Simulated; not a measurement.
Calculated with an electronic-structure code (gas phase, PBE0-D4/def2-TZVP geometries, no zero-point term in ΔE). CBS: MP2 limit from def2 TZ/QZ plus the TZ coupled-cluster correction, frozen cores. Functionals use def2-TZVPP. One conformer a species, not always the lowest. Close contacts that the SMILES don't draw, and that count in the energies: Al···N 2.15 Å in `NC(F)[B](F)[AlH2]`.

Consider the formal exchange of groups at a B–O bond: `F[B]([AlH2])[O][AlH2]` + `CC(N)F` → `NC(F)[B](F)[AlH2]` + `C[O][AlH2]`.

```tsv
level	ΔE (kJ/mol)	difference from CCSD(T)/CBS
B97M-V	210.2	0.7
PBE0-D4	200.0	-9.5
BHLYP-D4	215.6	6.1
PBE-QIDH	207.8	-1.7
r2SCAN0	208.4	-1.1
BHLYP	219.5	10.0
CCSD(T)/def2-SVP	202.4	-7.1
SCS-MP2/def2-TZVPP	212.4	2.9
MP2/def2-QZVPP	216.2	6.7
MP2/CBS(def2)	217.0	7.5
CCSD(T)/CBS	209.5	0
```

Largest T1 diagnostic among the species: 0.014.

From BLYP to BHLYP (50 % exact exchange), in def2-TZVPP and without D4, ΔE moves by +6.7 kJ/mol. Leaving LDA and LC-ωPBE aside and taking each functional with its dispersion term where it has one, the values, not all of them listed here, spread over 22.6 kJ/mol, from revPBE-D4 to BHLYP-D4. LDA lies −6.3 kJ/mol from PBE without D4. At CCSD(T), def2-SVP lies −7.1 kJ/mol from the extrapolated value and def2-TZVPP −2.4 kJ/mol.

CCSD(T)/CBS has its own doubt, a few kJ/mol and more with outer-core shells, so smaller differences from it don't rank the levels.

Wall-clock times of runs on species here (8 to 11 atoms): revPBE-D4/def2-TZVPP single point (4 runs), 0.65 to 3.1 s each; BHLYP-D4/def2-TZVPP single point (4 runs), 1 to 4.8 s each; MP2/def2-QZVPP single point (4 runs), 4.7 to 29 s each; PBE0-D4/def2-TZVP vibrational analysis (4 runs), 27 s to 3.3 min each. They ran on 2 to 4 threads of Arm Neoverse V2 (where recorded). Some hosts were shared, so the times are rough. The program was a development build.
